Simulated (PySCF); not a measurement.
# Th⁷¹⁺: fine-structure interval

Th⁷¹⁺ [Ar] 3d1 [3d3/2^1, M_J = 3/2] → Th⁷¹⁺ [Ar] 3d1 [3d5/2^1, M_J = 5/2], as a difference of total energies. Calculation: PySCF 2.14, in an uncontracted even-tempered set (15 s from 26 bohr⁻², ratio 2.8; 13 p from 34 bohr⁻², ratio 2.8; 8 d from 34 bohr⁻², ratio 2.8; 3 f from 100 bohr⁻², ratio 3); the two-component X2C-1e Hamiltonian. Correlated levels: [Ne] frozen; the 72 highest virtual spinors dropped. "Screened" scales the spin-orbit matrix elements by Boettger's factors to mimic the two-electron term; Breit and QED terms are absent.

```csv
method,fine-structure interval (cm⁻¹)
GHF (screened spin-orbit),1561900
GMP2 (screened spin-orbit),1563100
GHF (bare spin-orbit),1760200
```
